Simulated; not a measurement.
Species: Mc. Configuration: [Rn] 5f13 6d10 7s2 7p4 (a chosen configuration; the ground configuration is not known). Method: Dirac Kohn-Sham, PBEsol, spin-unpolarised, spherical densities, point nucleus; open shells are shared between the two j in proportion to 2j + 1; computed with a radial shooting solver on a logarithmic mesh with Libxc functionals.

Normalised radial functions P(r) = r R(r) (large component), r in bohr:

r           6p3/2    6d5/2    7p3/2
0.00218    0.0144   0.0002   0.0042
0.003552   0.0322   0.0007   0.0093
0.00574    0.0672   0.0025   0.0194
0.009352   0.1297   0.0089   0.0374
0.01511    0.2113   0.0285   0.0609
0.02462    0.2512   0.0811   0.0723
0.03979    0.1079   0.1799   0.0309
0.0643    -0.2346   0.2595  -0.0677
0.1047    -0.2526   0.0899  -0.0722
0.1693     0.3619  -0.3035   0.1048
0.2758     0.0951  -0.0994   0.0229
0.4457    -0.6463   0.5010  -0.1796
0.726      0.5670  -0.1519   0.1872
1.173      1.0904  -0.9510   0.1499
1.896      0.3459  -0.6430  -0.4324
3.089      0.0246  -0.1575  -0.5974
4.992      0.0003  -0.0133  -0.3166
8.132      0.0000  -0.0002  -0.0686

6p3/2: eigenvalue -80.415 eV, 4 radial nodes at r = 0.0469, 0.130, 0.288, 0.610 bohr, <r> = 1.12 bohr, 90 % of the charge inside 1.59 bohr. 6d5/2: eigenvalue -23.525 eV, 3 radial nodes at r = 0.117, 0.295, 0.680 bohr, <r> = 1.46 bohr, 90 % of the charge inside 2.15 bohr. 7p3/2: eigenvalue -4.076 eV, 5 radial nodes at r = 0.0469, 0.130, 0.286, 0.593, 1.34 bohr, <r> = 3.36 bohr, 90 % of the charge inside 5.05 bohr.

The calculation behind this took 0.32 s of wall time on one thread (processor not recorded).
